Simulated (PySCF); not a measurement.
Calculation: B3LYP-D3(BJ)/def2-TZVP // PBE0-D3(BJ)/def2-TZVP run with PySCF. Isolated molecules, 0 K electronic values unless said otherwise. One relaxed conformer stands for a flexible species; it need not be the lowest. B3LYP has the VWN-RPA correlation part, as in Gaussian. Delta-SCF ions had no search for a lower state. 

Reference species (SMILES): `[SiH3][SiH]([SiH3])O` (H–O–Si–Si torsion 57°) (neutral, multiplicity 1).

```
Property                                  Result
--------------------------------------  --------
HOMO–LUMO gap                            6.47 eV
LUMO                                    -0.96 eV
vertical ionisation energy (Delta-SCF)   9.43 eV
```

Changed species: `[SiH3]O[SiH2][SiH3]` (Si–O–Si–Si torsion 9°).

Task: Predict the effect on the HOMO–LUMO gap, LUMO and vertical ionisation energy (Delta-SCF).

Result: the HOMO–LUMO gap rises by 0.56 eV, to 7.03 eV; the LUMO rises by 0.19 eV, to -0.77 eV; the vertical ionisation energy (Delta-SCF) rises by 0.45 eV, to 9.88 eV.
